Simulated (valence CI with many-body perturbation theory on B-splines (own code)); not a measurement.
# Level structure of Ra83+

Computed by valence CI with perturbative core correlation (CI+MBPT): three valence electrons over a frozen Dirac-Fock core [He], radial functions for each j: 11 s, 11 p, 9 d, 7 f, 5 g, 2 h, 1 i, with the one-electron correlation potential Σ1 (screened to all orders), the two-electron term Σ2, the three-electron term Σ3, Breit, model QED; selected single and double excitations, second order for the rest (own B-spline code, finite nucleus).

No measured spectrum was set against this ion. As an estimate, large intervals hold to a few tenths of a per cent, small ones and those within an open d or f shell to about a per cent.

Levels 1 to 45 of 103, with energies above the lowest level, (2s^2 2p1/2) J=1/2. "Leading %" is the weight of the configuration and term that name the level; weights of strongly mixed levels are sums over their largest components and can fall short. In the jj column 3d3/2^4 stands for four electrons in 3d with j = 3/2. Lifetimes count E1, E2, E3, M1 and M2 decay at the calculated energies, and are blank where another channel may lead or the interval is too uncertain; long ones can be off by a factor of two.

```csv
No.,Configuration,Term,J,E (× 10³ cm⁻¹),Leading %,g,Lifetime,Leading jj
1,2s2 2p,2P°,1/2,0.00,100,0.590,,2s^2 2p1/2 (100 %)
2,2s 2p2,4P,1/2,3002.7,47,1.968,23.8 ps,2s 2p1/2^2 (100 %)
3,2s2 2p,2P°,3/2,26554,99,1.281,2.20 ps,2s^2 2p3/2 (99 %)
4,2s 2p2,4P,3/2,28688,89,1.595,1.14 ps,2s 2p1/2 2p3/2 (100 %)
5,2s 2p2,2D,5/2,29036,65,1.279,64.0 ps,2s 2p1/2 2p3/2 (100 %)
6,2s 2p2,2P,1/2,29818,68,1.276,13.2 fs,2s 2p1/2 2p3/2 (100 %)
7,2s 2p2,2D,3/2,29822,60,0.961,14.1 fs,2s 2p1/2 2p3/2 (100 %)
8,2p3,2P°,3/2,32898,49,1.288,18.7 fs,2p1/2^2 2p3/2 (99 %)
9,2s 2p2,4P,5/2,55387,65,1.403,58.6 fs,2s 2p3/2^2 (100 %)
10,2s 2p2,2S,1/2,56515,68,1.908,17.1 fs,2s 2p3/2^2 (100 %)
11,2s 2p2,2P,3/2,56520,57,1.152,8.96 fs,2s 2p3/2^2 (100 %)
12,2p3,4S°,3/2,58926,56,1.419,9.17 fs,2p1/2 2p3/2^2 (100 %)
13,2p3,2D°,5/2,59098,100,1.143,9.49 fs,2p1/2 2p3/2^2 (100 %)
14,2p3,2P°,1/2,59714,100,0.590,8.77 fs,2p1/2 2p3/2^2 (100 %)
15,2p3,2P°,3/2,85925,51,1.274,6.12 fs,2p3/2^3 (100 %)
16,2s2 3s,2S,1/2,130140,98,1.970,1.38 fs,2s^2 3s (98 %)
17,2s2 3p,2P°,1/2,131100,97,0.644,36.7 fs,2s^2 3p1/2 (97 %)
18,2s 2p 3s,4P°,1/2,132150,86,2.343,1.54 fs,2s 2p1/2 3s (99 %)
19,2s 2p 3s,4P°,3/2,132420,57,1.503,1.40 fs,2s 2p1/2 3s (100 %)
20,2s 2p 3s,2P°,1/2,132760,96,0.652,1.69 fs,2s 2p1/2 3s (99 %)
21,2s 2p 3p,4D,1/2,132960,72,0.242,2.19 fs,2s 2p1/2 3p1/2 (100 %)
22,2s 2p 3p,4D,3/2,133220,38,1.058,887 as,2s 2p1/2 3p1/2 (100 %)
23,2s 2p 3p,4P,1/2,133740,44,1.874,1.57 fs,2s 2p1/2 3p1/2 (99 %)
24,2p2 3s,4P,1/2,135690,44,1.973,1.73 fs,2p1/2^2 3s (98 %)
25,2p2 3p,2P°,1/2,136430,47,0.634,559 as,2p1/2^2 3p1/2 (98 %)
26,2s2 3p,2P°,3/2,138940,98,1.311,29.2 fs,2s^2 3p3/2 (98 %)
27,2s2 3d,2D,3/2,139510,98,0.777,257 as,2s^2 3d3/2 (98 %)
28,2s 2p 3p,4P,3/2,140940,31,1.377,3.06 fs,2s 2p1/2 3p3/2 (100 %)
29,2s 2p 3p,2D,5/2,141200,38,1.283,2.97 fs,2s 2p1/2 3p3/2 (90 %)
30,2s 2p 3p,2D,3/2,141280,42,1.231,1.39 fs,2s 2p1/2 3p3/2 (100 %)
31,2s 2p 3p,2P,1/2,141320,45,1.337,856 as,2s 2p1/2 3p3/2 (100 %)
32,2s 2p 3d,4F°,3/2,141400,68,0.576,980 as,2s 2p1/2 3d3/2 (100 %)
33,2s2 3d,2D,5/2,141520,89,1.190,334 as,2s^2 3d5/2 (89 %)
34,2s 2p 3d,4F°,5/2,141690,37,0.979,1.66 fs,2s 2p1/2 3d3/2 (100 %)
35,2s 2p 3d,2P°,3/2,141850,30,1.118,221 as,2s 2p1/2 3d3/2 (100 %)
36,2s 2p 3d,4D°,1/2,141890,52,0.446,212 as,2s 2p1/2 3d3/2 (100 %)
37,2s 2p 3d,4P°,5/2,143450,32,1.287,304 as,2s 2p1/2 3d5/2 (100 %)
38,2s 2p 3d,2F°,7/2,143730,42,1.205,308 as,2s 2p1/2 3d5/2 (100 %)
39,2s 2p 3d,2P°,3/2,143840,37,1.139,323 as,2s 2p1/2 3d5/2 (93 %)
40,2s 2p 3d,2F°,5/2,143840,44,1.074,307 as,2s 2p1/2 3d5/2 (100 %)
41,2p2 3p,2P°,3/2,144440,34,1.303,1.07 fs,2p1/2^2 3p3/2 (92 %)
42,2p2 3d,2D,3/2,144840,44,0.775,1.61 fs,2p1/2^2 3d3/2 (98 %)
43,2p2 3d,2D,5/2,146910,37,1.179,310 as,2p1/2^2 3d5/2 (98 %)
44,2s 2p 3s,4P°,5/2,158800,100,1.548,2.09 fs,2s 2p3/2 3s (100 %)
45,2s 2p 3s,2P°,3/2,159090,75,1.370,1.21 fs,2s 2p3/2 3s (100 %)
```

The ionisation energy to 2s2 1S_0 of the next ion comes out as 28359 eV (NIST: 28370 ± 190 eV (theoretical)). All 103 levels together are meant to be complete up to 174290 × 10³ cm⁻¹.

Time and hardware: the run behind this took 1.8 min of wall time on one thread of AMD EPYC 9R14 (Zen 4). The host was shared with other jobs, which can slow a run.
